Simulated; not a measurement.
Question: The mean radii <r> (bohr) of the occupied orbitals of an atom or ion are listed with their occupations. All-electron calculation, Dirac Kohn-Sham, PBE, spin-unpolarised, spherical densities, finite nucleus; Fermi nuclear charge, rms radius of each element as measured or else 0.836 A^(1/3) + 0.57 fm. Program: a radial shooting solver on a logarithmic mesh with Libxc functionals.

| orbital | occ. | <r> |
|---|---|---|
| 1s1/2 | 2 | 0.01505 |
| 2s1/2 | 2 | 0.06252 |
| 2p1/2 | 2 | 0.05102 |
| 2p3/2 | 4 | 0.06044 |
| 3s1/2 | 2 | 0.1624 |
| 3p1/2 | 2 | 0.1531 |
| 3p3/2 | 4 | 0.1701 |
| 3d3/2 | 4 | 0.1473 |
| 3d5/2 | 6 | 0.1524 |
| 4s1/2 | 2 | 0.3550 |
| 4p1/2 | 2 | 0.3544 |
| 4p3/2 | 4 | 0.3887 |
| 4d3/2 | 4 | 0.3879 |
| 4d5/2 | 6 | 0.3983 |
| 4f5/2 | 6 | 0.3922 |
| 4f7/2 | 8 | 0.3973 |
| 5s1/2 | 2 | 0.7165 |
| 5p1/2 | 1 | 0.7392 |
| 5p3/2 | 2 | 0.7944 |

Name the element and its charge. Open shells, if any, are shared by 2j + 1.

Answer: Z = 86, radon, charge +21: Rn21+ in [Kr] 4d10 4f14 5s2 5p3. The 1s radius gives Z: for a bare nucleus <r> = (2 gamma + 1)/(2Z) with gamma = sqrt(1 - (Z/c)^2), 0.01487 bohr for Z = 86, and screening makes it slightly larger (0.01505 here). The occupations add up to 65, and the charge is Z minus that.

The run behind this took 0.14 s on one thread (processor not recorded).
